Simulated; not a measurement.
Bi III, 81 electrons, occupied as [Hg] 6p1.

All-electron calculation, Dirac Kohn-Sham, OLYP, spin-unpolarised, spherical densities, point nucleus; open shells fill j = l - 1/2 first. Program: a radial shooting solver on a logarithmic mesh with Libxc functionals.

Energy parts (eV):
part                       energy
total                  -587441.46
kinetic                 687207.92
electron-nucleus      -1488237.98
Hartree                 224631.14
exchange-correlation    -11042.54

Orbitals (lengths in bohr, moments of r in powers of bohr; <r^-3> diverges for s and p1/2):
orbital  occ.  eigenvalue (eV)  <r^-3>      <r>
1s1/2       2        -90532.15       -  0.01579
2s1/2       2        -16273.27       -  0.06575
2p1/2       2        -15634.11       -  0.05388
2p3/2       4        -13314.48   24410  0.06293
3s1/2       2        -3942.136       -   0.1710
3p1/2       2        -3653.950       -   0.1615
3p3/2       4        -3134.368    5795   0.1780
3d3/2       4        -2663.758    1020   0.1544
3d5/2       6        -2553.493   827.8   0.1594
4s1/2       2        -918.3136       -   0.3767
4p1/2       2        -793.0991       -   0.3776
4p3/2       4        -664.8737    1437   0.4123
4d3/2       4        -461.6082   230.5   0.4157
4d5/2       6        -437.6462   182.6   0.4268
5s1/2       2        -174.8364       -   0.8310
4f5/2       6        -173.4985   40.82   0.4372
4f7/2       8        -167.9790   38.63   0.4434
5p1/2       2        -131.4056       -   0.8845
5p3/2       4        -106.6499   273.4   0.9738
5d3/2       4         -46.0809   30.10    1.199
5d5/2       6         -43.0301   23.25    1.240
6s1/2       2         -30.1182       -    2.066
6p1/2       1         -20.6355       -    2.454
6p3/2       0         -17.9542   28.88    2.747
7s1/2       0         -10.3436       -    4.760
6d3/2       0          -8.9829   1.643    4.272
6d5/2       0          -8.8140   1.326    4.358

The highest occupied level is 6p1/2 at -20.636 eV. Summed over all electrons, <r^2> = 48.61 bohr^2, which gives a Langevin (diamagnetic) susceptibility term of -38.5 x 10^-6 cm^3/mol. The density falls to 0.001 e/bohr^3 at r = 3.85 bohr.

Cost: the run behind this needed 0.21 s (wall time) on one thread (processor not recorded).
